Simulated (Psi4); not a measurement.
Pair of molecules, SMILES N with SMILES F, pulled apart as rigid monomers along the line of their centres of mass from the B3LYP-D3(BJ)/def2-TZVP minimum (SMILES order as in the coordinates).
Starting geometry (charge 0, multiplicity 1):
```xyz
6

N      0.0382     0.1766     0.3049
H     -0.2387    -0.7405    -0.0275
H     -0.6002     0.8572    -0.0915
H      0.9652     0.3718    -0.0566
F      0.0101     0.2759     2.9409
H      0.0204     0.2397     1.9794
```

Computed with SAPT0/jun-cc-pV(D+d)Z (Psi4).

```csv
N1···H6 (Å),electrostatics (kcal/mol),exchange (kcal/mol),induction (kcal/mol),dispersion (kcal/mol)
1.51,-31.51,38.91,-17.31,…
1.68,-23.83,22.70,-10.70,-2.92
1.93,-16.15,10.05,-5.30,-1.63
2.35,-9.22,…,-1.76,-0.65
3.02,-4.40,0.27,-0.36,-0.17
```

Question: What belongs in the gaps?

Answer: 
- 1.51, dispersion (kcal/mol): -4.38
- 2.35, exchange (kcal/mol): 2.54
